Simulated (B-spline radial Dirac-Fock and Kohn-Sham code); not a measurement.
## Compton profile of Ds⁸⁸⁺

System: darmstadtium as Ds⁸⁸⁺, 1s2 2s2 2p6 3s2 3p6 3d4 (predicted ground configuration).

The computed values come from a radial atomic solver: the impulse approximation on Dirac-Fock densities. pz is in atomic units of momentum; subshell profiles are per electron, for a selection of subshells; open shells are spread over both j values by their weights.

```csv
pz,J total,J 2p3/2,J 3p3/2,J 3d3/2,J 3d5/2
0,0.4356,0.0122,0.0281,0.0180,0.0188
1.2,0.4345,0.0122,0.0281,0.0180,0.0188
1.4,0.4341,0.0122,0.0281,0.0180,0.0188
1.6,0.4336,0.0122,0.0281,0.0180,0.0188
1.8,0.4330,0.0122,0.0281,0.0180,0.0188
2,0.4324,0.0122,0.0281,0.0180,0.0188
2.5,0.4306,0.0122,0.0281,0.0180,0.0188
3,0.4284,0.0122,0.0281,0.0180,0.0188
4,0.4228,0.0122,0.0279,0.0180,0.0188
5,0.4155,0.0122,0.0277,0.0180,0.0188
7,0.3958,0.0122,0.0266,0.0180,0.0188
10,0.3552,0.0121,0.0232,0.0177,0.0185
15,0.2725,0.0117,0.0144,0.0163,0.0168
20,0.1976,0.0108,0.00668,0.0133,0.0133
30,0.1082,0.00816,0.00162,0.00630,0.00583
40,0.06532,0.00531,0.00145,0.00235,0.00200
60,0.02673,0.00180,0.000741,0.000307,0.000220
100,0.007507,0.000205,8.64e-05,1.12e-05,5.80e-06
```

J(0) = 0.4356. The 3p3/2 subshell gives the largest part, 26 %.

Mean momentum ⟨p⟩ by subshell (a.u.): 1s1/2 167, 2s1/2 59.3, 2p1/2 75.5, 2p3/2 51.6, 3s1/2 29.2, 3p1/2 34.4, 3p3/2 27.6, 3d3/2 32.7, 3d5/2 31.1.
